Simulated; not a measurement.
The rubidium ion Rb3+, configuration [Ar] 3d10 4p4 4f2 (not the ground configuration).

All-electron calculation, scalar-relativistic Kohn-Sham, exchange-only LDA, spin-polarised, spherical densities, point nucleus; open shells are filled with parallel spins first (spin-orbit coupling, left out, can overturn this in heavy ions). Program: a radial shooting solver on a logarithmic mesh with Libxc functionals.

Energy parts (eV):
part                   energy
total              -80752.444
kinetic             82743.912
electron-nucleus  -193154.294
Hartree             32164.492
exchange            -2506.554

Orbitals (lengths in bohr, moments of r in powers of bohr; <r^-3> diverges for s and p1/2; r(max) is where P^2 peaks):
orbital	occ.	eigenvalue (eV)	r(max)	<r^4>	<r^-3>
1s up	1	-15064.36	0.02632	0.00001239	-
1s down	1	-15064.09	0.02632	0.00001239	-
2s up	1	-2058.859	0.1498	0.002411	-
2s down	1	-2058.687	0.1498	0.002411	-
2p up	3	-1832.969	0.1196	0.001736	1642
2p down	3	-1832.725	0.1196	0.001736	1642
3s up	1	-349.4757	0.4512	0.1415	-
3s down	1	-349.0755	0.4512	0.1406	-
3p up	3	-276.9688	0.4462	0.1644	250.5
3p down	3	-276.5110	0.4462	0.1627	250.9
3d up	5	-156.5636	0.3913	0.2267	31.21
3d down	5	-156.0083	0.3911	0.2199	31.36
4p up	3	-58.6877	1.320	9.501	34.96
4p down	1	-54.6697	1.311	9.378	35.73
4f up	2	-13.9075	2.802	252.9	0.09201
4f down	0	-10.1991	2.944	438.5	0.07682

The highest occupied level is 4f up at -13.907 eV. Spin moment in Bohr magnetons: 4. Summed over all electrons, <r^2> = 40.85 bohr^2, which gives a Langevin (diamagnetic) susceptibility term of -32.4 x 10^-6 cm^3/mol. The density falls to 0.001 e/bohr^3 at r = 4.68 bohr.

Run time: the calculation behind this took 0.17 s (wall time) on one thread (processor not recorded).
